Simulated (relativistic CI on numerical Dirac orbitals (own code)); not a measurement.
Computed by Dirac-Coulomb-Breit CI, separate exchange-only KLI orbitals for each configuration, model QED (radiative potential, 1s self-energy scaled to tabulated hydrogen-like ionisation energies), unscaled Slater integrals (own radial code, finite nucleus).

The strongest absorption lines from the ground level of an ion, among the configurations computed and to levels below about 1340 eV (vacuum wavelength in Å, gf): 16.070 (0.00019), 22.782 (0.00091), 42.297 (2.2), 129.19 (0.26).

Task: Which ion is it?
A. Sg44+
B. Fl52+
C. Sg42+
D. No40+

Result: A. Sg44+ has 62 electrons and the ground level 4f¹⁴5s² ¹S0; the strongest line goes to 4f¹⁴5s5p ¹P°1. The pattern of lines fixes the number of electrons, and along that sequence the line energies rise steadily with the charge (about as its square where n changes within one kind of shell, about linearly where n is kept but much faster in heavy ions where fine structure, which grows about as Z⁴, sets the gap, and irregularly where shells cross), which fixes Z. Configurations outside the model, such as inner-shell arrays, can give stronger lines. At this charge energies of transitions that change n are usually good to better than 1 %, and those within a shell (Δn = 0) to a few per cent.

LS names give the leading component of a level, which can be under half, so a name can repeat, a term be missing and a line seem to break the LS rules.

Run time: the run behind this took 2.9 s of wall time on one thread of Arm Neoverse N1. The host was shared with other jobs.
